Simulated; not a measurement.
Results of a calculation; reference values are marked as such.
Rh3+, 42 electrons, occupied as [Kr] 4d6.

Level of theory: scalar-relativistic Kohn-Sham, PBE, spin-unpolarised, spherical densities, point nucleus (a radial shooting solver on a logarithmic mesh with Libxc functionals).

Energy parts (eV):
part                       energy
total                 -130122.948
kinetic                134768.164
electron-nucleus      -312571.972
Hartree                 51419.068
exchange-correlation    -3738.208

Orbitals (lengths in bohr, moments of r in powers of bohr; <r^-3> diverges for s and p1/2; r(max) is where P^2 peaks; r(90%) holds 90 % of the orbital's charge):
| orbital | occ. | eigenvalue (eV) | <r^-3> | r(max) | r(90%) | <r^4> |
|---|---|---|---|---|---|---|
| 1s | 2 | -23075.83 | - | 0.02117 | 0.0585 | 5.366e-06 |
| 2s | 2 | -3377.151 | - | 0.1198 | 0.219 | 0.0009691 |
| 2p | 6 | -3030.386 | 3245 | 0.09576 | 0.201 | 0.0006943 |
| 3s | 2 | -633.7460 | - | 0.3514 | 0.576 | 0.04689 |
| 3p | 6 | -519.7481 | 564.9 | 0.3446 | 0.588 | 0.05071 |
| 3d | 10 | -337.5278 | 76.55 | 0.2914 | 0.588 | 0.05086 |
| 4s | 2 | -118.5382 | - | 0.8795 | 1.41 | 1.713 |
| 4p | 6 | -86.0739 | 91.30 | 0.9402 | 1.57 | 2.600 |
| 4d | 6 | -39.5112 | 7.804 | 1.110 | 2.12 | 8.651 |

The highest occupied level is 4d at -39.511 eV. Summed over all electrons, <r^2> = 26.36 bohr^2, which gives a Langevin (diamagnetic) susceptibility term of -20.9 x 10^-6 cm^3/mol.

Time and hardware: the run behind this took 0.1 s of wall time on one thread (processor not recorded).
